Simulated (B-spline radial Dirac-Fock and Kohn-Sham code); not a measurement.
## X-ray lines that fill the K vacancy in Bh²⁺

System: the Bh²⁺ ion, configuration [Rn] 5f14 6d4 7s1 (predicted ground configuration).

Level of theory: independent-particle rates on relativistic LDA orbitals of the hole state (multipoles up to L = 3, Coulomb Auger matrix elements, transition energies from Dirac-Fock); an atomic code on a B-spline grid.

```
 line  multipole  energy (eV)  rate (s⁻¹)  share (%)
 K-L1         M1     135058.1    9.53e+14      0.381
  Kα2         E1     136103.3    7.77e+16       31.1
  Kα1         E1     144385.9    1.14e+17       45.6
 K-M1         M1     159828.1    3.09e+14      0.123
  Kβ3         E1     160312.1    1.32e+16       5.28
  Kβ1         E1     162307.6    2.73e+16       10.9
Kβ5''         E2     163042.7    6.49e+14      0.260
 Kβ5'         E2     163399.6    6.66e+14      0.266
 K-N1         M1     166298.6    9.50e+13     0.0380
Kβ2''         E1     166528.6    3.41e+15       1.36
 Kβ2'         E1     167090.6    7.63e+15       3.05
 K-N4         E2     167446.3    2.13e+14     0.0850
 K-N5         E2     167541.5    2.20e+14     0.0880
 K-O2         E1     168304.9    9.39e+14      0.375
 K-O3         E1     168456.7    2.10e+15      0.838
 K-O4         E2     168604.2    5.40e+13     0.0216
 K-O5         E2     168626.6    5.53e+13     0.0221
 K-P2         E1     168769.7    1.86e+14     0.0745
 K-P3         E1     168798.7    3.69e+14      0.148
```

The listed lines hold 100.0 % of the radiative rate. The radiative width is 165 eV in the length form and 169 eV in the velocity form; the two differ because the transition energies are not eigenvalue differences of the potential that gave the orbitals. Kα2/Kα1 is 0.682 and Kβ/Kα is 0.300.

Values without a named source are computed, but for edge energies of neutral atoms, which are taken from tables.
